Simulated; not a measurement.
All-electron atom: Ta+ in [Xe] 4f14 5d3 6s1. All-electron calculation, scalar-relativistic Kohn-Sham, LDA (Slater exchange, Perdew-Zunger correlation), spin-polarised, spherical densities, finite nucleus; open shells are filled with parallel spins first (spin-orbit coupling, left out, can overturn this in heavy ions); Fermi nuclear charge, rms radius 5.3507 fm. Program: a radial shooting solver on a logarithmic mesh with Libxc functionals.

Normalised radial functions P(r) = r R(r), r in bohr:

r,5p up,5d up,6s down
0.000686,0.0008,0.0000,0.0149
0.001082,0.0018,0.0000,0.0212
0.001708,0.0039,0.0000,0.0296
0.002694,0.0083,0.0001,0.0400
0.004285,0.0178,0.0002,0.0512
0.006761,0.0369,0.0007,0.0593
0.01067,0.0733,0.0024,0.0563
0.01683,0.1338,0.0077,0.0306
0.02655,0.2103,0.0230,-0.0242
0.0419,0.2461,0.0608,-0.0842
0.0661,0.1221,0.1317,-0.0740
0.1051,-0.2010,0.2027,0.0575
0.1659,-0.3310,0.1405,0.1282
0.2617,0.1640,-0.1348,-0.0785
0.4129,0.5071,-0.3110,-0.1684
0.6514,-0.2482,0.0034,0.1871
1.028,-0.9934,0.5276,0.2522
1.622,-0.7375,0.7331,-0.2817
2.579,-0.2050,0.5400,-0.6450
4.069,-0.0186,0.2231,-0.4404
6.42,-0.0003,0.0393,-0.1158
10.13,0.0000,0.0019,-0.0082

5p up: eigenvalue -47.312 eV, 3 radial nodes at r = 0.0804, 0.234, 0.584 bohr, <r> = 1.30 bohr, 90 % of the charge inside 1.91 bohr. 5d up: eigenvalue -11.472 eV, 2 radial nodes at r = 0.215, 0.650 bohr, <r> = 2.09 bohr, 90 % of the charge inside 3.30 bohr. 6s down (empty): eigenvalue -10.369 eV, 5 radial nodes at r = 0.0223, 0.0887, 0.230, 0.529, 1.31 bohr, <r> = 3.13 bohr, 90 % of the charge inside 4.60 bohr.

Timing: the run behind this took 0.27 s on one thread (processor not recorded).
